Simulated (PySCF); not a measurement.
**Substituent effects on chemical shifts**

Parent skeleton `[OH:1][CH2:2][CH2:3][C:4]1=[CH:5][SiH2:6][SiH2:7]1`; one hydrogen on atom 5 is replaced by X. Hydrogens on one atom are averaged.

One computed conformer, isolated molecule, one averaged value for each set of equivalent atoms, relativity neglected. PBE0/pcSseg-1 with gauge-including orbitals; coordinates at the GFN2-xTB level; PySCF 2.14.0 with density-fitted response routines.

Chemical shifts δ = σref − σ; ¹⁷O (σ = 336.08 ppm) against H2O; ¹³C (σ = 186.93 ppm) and ²⁹Si (σ = 349.16 ppm) and ¹H (σ = 31.72 ppm) against TMS, all at this level.

Parent (X = H): O1 35.5, C2 61.6, C3 48.3, C4 184.9, C5 160.8, Si6 -69.6, Si7 -62.6, H(C2) 3.80, H(C3) 2.51 ppm. Effects are Δδ = δ(X) − δ(H), positive for deshielding.

**Question.** Order these by the shift of C4, most shielded first.
A. X = CHCl2
B. X = CH3
C. X = N=CH2
D. X = vinyl
E. X = CN
F. X = CH2Cl

**Answer.** C (-60.4 ppm), B (-17.7 ppm), D (-13.8 ppm), F (-6.4 ppm), A (-1.5 ppm), E (+11.1 ppm).

**Question.** Order these by the shift of H(C3), most shielded first.
A. X = CH3
B. X = CHCl2
C. X = N=CH2
D. X = CH2SiH3

**Answer.** C (-0.40 ppm), A (-0.17 ppm), D (+0.07 ppm), B (+0.67 ppm).

Experimental scales use liquid or dissolved standards, which lie at an offset from isolated H2O (liquid H2O: subtract about 36 ppm).

Run times: 10 timed runs behind this (PBE0/pcSseg-1 NMR shielding; inputs of 17 to 23 atoms) needed 52 s to 2 min of wall time each (median 96 s), on one thread of Arm Neoverse N1. The hosts were shared, so the times are rough.
